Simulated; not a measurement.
Harmonic frequencies (cm⁻¹) at PBE0-D4/def2-TZVP from the program: 43, 102, 261, 360, 403, 434, 488, 505, 603, 676, 860, 935, 937, 1924, 2198, 2205, 2216, 2710.

Each molecule was computed in one conformer, which needn't be the lowest.

Task: Which molecule is it?
A. `N[AsH]O`
B. `[AlH2][SiH2]S`
C. `[SiH3][AlH][SH]`
D. `[AlH2][S][SiH3]`

Result: C.

Wall-clock times of runs on species here: PBE0-D4/def2-TZVP vibrational analysis (4 runs), 68 to 91 s each. They ran on 2 threads of various Arm Neoverse and Intel Xeon processors. Shared hosts; development build.
